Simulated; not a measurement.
Isolated molecules relaxed with PBE0-D4/def2-TZVP; ΔE leaves out vibrations. CCSD(T)/CBS adds triple-zeta CCSD(T) − MP2 to the extrapolated MP2 energy (def2 sets, frozen cores). Functionals use def2-TZVPP. For Br outer-core shells are correlated without core-valence functions, which leaves a few kJ/mol of doubt a bond. Scalar relativity is left out up to krypton. One conformer a species, not always the lowest.

`O[SiH](O)[SiH](Cl)Cl` + `CCB(Cl)Br` → `O[SiH](Cl)[SiH](Cl)Cl` + `CCB(O)Br`  (redistribution)

| level | ΔE (eV) |
| --- | --- |
| r2SCAN | -0.44 |
| CCSD/CBS(def2) | -0.44 |

Q: What does CCSD(T)/CBS give? (Estimate.)

A: the program gave: -0.43 eV. The listed levels differ from it by -0.01, -0.01 eV.

Largest T1 diagnostic among the species: 0.011.

In def2-TZVPP, CCSD(T) changes the Hartree–Fock value by +0.05 eV (the triples alone add +0.01 eV) and MP2 changes it by +0.06 eV.

CCSD(T)/CBS has its own doubt, a few kJ/mol and more with outer-core shells, so smaller differences from it don't rank the levels.

Wall times of runs on species here: PBE0-D4/def2-TZVP vibrational analysis (2 runs), 2.5 to 2.9 min each. They ran on 4 threads of Arm Neoverse V2 (where recorded). Some shared hosts; development build.
